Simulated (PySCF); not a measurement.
## Md⁷⁵⁺: ionisation energy

Md⁷⁵⁺ [Ar] 3d8 (3F) → Md⁷⁶⁺ [Ar] 3d7 (4F), as a difference of total energies. Calculation: PySCF 2.14, in an even-tempered Gaussian basis (16 s from 26 bohr⁻², ratio 2.5; 13 p from 34 bohr⁻², ratio 2.5; 7 d from 34 bohr⁻², ratio 2.5; 4 f from 130 bohr⁻², ratio 2.7; 3 g from 190 bohr⁻², ratio 2.7); scalar relativity by spin-free X2C-1e. Correlated levels: outer shells: [Ne] frozen; virtual orbitals above 40 to 60 times the deepest correlated orbital energy dropped. The calculations carry no spin-orbit coupling.

```tsv
method	ionisation energy (eV)
UHF	9937.5
LDA	9935.4
PBE	9936.0
PBE0	9937.0
r2SCAN	9939.4
B3LYP	9937.2
r2SCANh	9939.5
MP2 (outer shells)	9939.0
SCS-MP2 (outer shells)	9939.0
```

Spin-orbit coupling is strong in these open shells (close to jj coupling). The scalar numbers leave it out and a first-order estimate fails, so it can dominate the gap to the real levels.

Breit and QED terms and the two-electron picture change are absent.

For comparison: 9810 ± 100 eV (theoretical estimate listed by NIST; NIST Atomic Spectra Database, ionization energies).
